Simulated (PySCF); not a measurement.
Al2F4H4N2, neutral, multiplicity 1.

```xyz
12

Al     0.0000     0.0000     1.3892
Al     0.0000     0.0000    -1.3892
N     -1.3552     0.0000     0.0000
H     -1.9665    -0.8208     0.0000
H     -1.9665     0.8208     0.0000
F      0.0000     1.4497     2.2127
F      0.0000    -1.4497     2.2127
N      1.3552     0.0000     0.0000
H      1.9665    -0.8208     0.0000
H      1.9665     0.8208     0.0000
F      0.0000     1.4497    -2.2127
F      0.0000    -1.4497    -2.2127
```
Charge 0, spin multiplicity 1.

Geometry: B3LYP-D3(BJ)/def2-SVP. The isomer is the one that the SMILES or the coordinates give; other isomers of the formula were not compared. Other conformers were not sampled.

Calculation: B3LYP/pcSseg-1 (PySCF). Non-relativistic, no solvent.

Q: Give the absolute GIAO shielding of each atom: isotropic value and principal components (ppm). (An estimate is asked for; the answer gives what the named calculation found.)

A: 
| atom | σ(iso) | σ11 | σ22 | σ33 | span |
|---|---|---|---|---|---|
| Al1 | 492.0 | 455.2 | 485.8 | 535.1 | 79.9 |
| Al2 | 492.0 | 455.2 | 485.8 | 535.1 | 79.9 |
| N3 | 238.2 | 229.2 | 232.4 | 253.1 | 24.0 |
| H4 | 30.5 | 25.0 | 25.1 | 41.3 | 16.4 |
| H5 | 30.5 | 25.0 | 25.1 | 41.3 | 16.4 |
| F6 | 362.8 | 325.1 | 333.9 | 429.3 | 104.2 |
| F7 | 362.8 | 325.1 | 333.9 | 429.3 | 104.2 |
| N8 | 238.2 | 229.2 | 232.4 | 253.1 | 24.0 |
| H9 | 30.5 | 25.0 | 25.1 | 41.3 | 16.4 |
| H10 | 30.5 | 25.0 | 25.1 | 41.3 | 16.4 |
| F11 | 362.8 | 325.1 | 333.9 | 429.3 | 104.2 |
| F12 | 362.8 | 325.1 | 333.9 | 429.3 | 104.2 |
